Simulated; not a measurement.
Spin polarisation of the 5f2 shell in Pa. Start: [Rn] 5f(up 1, down 1) 6d(up 0.5, down 0.5) 7s2; electrons of 5f are moved from spin down to spin up, other shells keep equal spins. All-electron calculation, scalar-relativistic Kohn-Sham, r2SCAN, spin-polarised, spherical densities, finite nucleus; meta-GGA in the generalised Kohn-Sham scheme; Fermi nuclear charge, rms radius of each element as measured or else 0.836 A^(1/3) + 0.57 fm. Program: a radial shooting solver on a logarithmic mesh with Libxc functionals. Estimate the energy gained and the exchange splitting at a moment of 2 Bohr magnetons.

Answer. At moment 2 the spin-polarisation energy is -0.696 eV and the 5f exchange splitting 1.390 eV, that is 0.695 eV per Bohr magneton; E = -I m^2/4 would give I = 0.696 eV.

Run times: of two timed runs behind this, the shorter took 0.27 s of wall time and the longer 0.28 s, on one thread (processor not recorded).
